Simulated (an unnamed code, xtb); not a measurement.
Two structures of C5H9AlN2

We compare a, `CC#C[C@@H]1C[NH][AlH][NH]1`, a singlet, with b, a singlet given by its coordinates. Both are isolated molecules in the gas phase, relaxed with B3LYP/def2-SVP; the shapes shown needn't be the lowest conformers.

a (Å):

```xyz
17

C    -0.5740   -3.3835    1.8817
C    -0.3163   -2.0218    1.4218
C    -0.1007   -0.8889    1.0436
C     0.1499    0.4773    0.5617
C     1.5184    1.0203    1.0851
Al   -0.1840    3.0561    1.1584
N     1.5038    2.4837    1.0276
N    -0.9041    1.4338    0.9481
H     0.1301   -4.0995    1.4258
H    -1.5940   -3.7100    1.6183
H    -0.4704   -3.4663    2.9765
H     0.2258    0.4205   -0.5468
H     2.3231    0.5843    0.4664
H     1.6684    0.6432    2.1177
H     2.4051    2.9148    1.1912
H    -0.8150    4.4821    1.3650
H    -1.8425    1.0808    0.8077
```

b (Å):

```xyz
17

C     0.0092   -2.7676   -2.7384
C    -0.3342   -1.6092   -1.9375
C    -0.6309   -1.1993    1.8180
C     0.4228   -0.7908    2.8719
C    -0.3033   -2.4340    1.1418
Al   -0.9682    0.3082    0.4417
N    -0.6043   -0.7182   -1.2545
N    -0.0281   -3.3756    0.5125
H    -0.8119   -3.0103   -3.4293
H     0.1692   -3.5990   -2.0318
H     0.9290   -2.5760   -3.3108
H     0.1677    1.4244    0.4451
H    -2.5007    0.7146    0.2952
H    -1.6121   -1.3436    2.3060
H     0.5436   -1.5527    3.6604
H     1.4086   -0.6238    2.4102
H     0.1294    0.1519    3.3603
```

Close contacts (Å): C1–C2 1.45, C2–N7 1.15, C3–C4 1.55, C3–C5 1.45, C3–Al6 2.07, C5–N8 1.17, Al6–N7 2.02, C1–H9 1.10, C1–H10 1.10, C1–H11 1.10, C3–H14 1.11, C4–H15 1.10, C4–H16 1.10, C4–H17 1.10, Al6–H12 1.59, Al6–H13 1.59.

Question: Estimate which is lower in electronic energy at CCSD(T)/def2-SVP + ΔMP2/def2-TZVPP, and by roughly how much.

Answer: The CCSD(T)/def2-SVP + ΔMP2/def2-TZVPP calculation puts structure b lower, by 0.379 eV.

The same difference at several levels:

| level | geometry | E(b) − E(a) (eV) | departure from the last row (eV) | job, with rough time for the two |
| --- | --- | --- | --- | --- |
| GFN2-xTB | GFN2-xTB | +0.407 | +0.786 | optimisation |
| HF/STO-3G | GFN2-xTB | +0.123 | +0.502 | single point, 0.5 s |
| r2SCAN-D4/def2-SVP | GFN2-xTB | −0.213 | +0.166 | single point, 5.1 s |
| B3LYP/def2-SVP | B3LYP/def2-SVP | −0.417 | −0.037 | optimisation, 1.9 min |
| HF/def2-SVP | B3LYP/def2-SVP | −0.655 | −0.276 | part of the CCSD(T) run |
| MP2/def2-SVP | B3LYP/def2-SVP | −0.682 | −0.303 | part of the CCSD(T) run |
| CCSD(T)/def2-SVP | B3LYP/def2-SVP | −0.685 | −0.305 | single point |
| CCSD(T)/def2-SVP + ΔMP2/def2-TZVPP | B3LYP/def2-SVP | −0.379 |  | single point, 2.5 min |

GFN2-xTB, HF/STO-3G put the two in the other order. The largest departure from CCSD(T)/def2-SVP + ΔMP2/def2-TZVPP is that of GFN2-xTB, 0.786 eV. A small imaginary or near-zero mode remains, so no thermal terms are given. The last row adds to CCSD(T) the change of the MP2 difference between the two basis sets, here +0.305 eV, a large step that makes the value less sure.

The correlated steps freeze 12 core orbitals. Codes used: unnamed code, xtb 6.7.1; the last row on 4 threads of Arm Neoverse V1 on a shared host.

Wall times with 17 atoms in the input: unnamed code (10 runs), 0.24 to 77 s each. They ran on 4 threads of Arm Neoverse V1. The times give a sense of scale. The machines were shared, and the unnamed code was a development build.
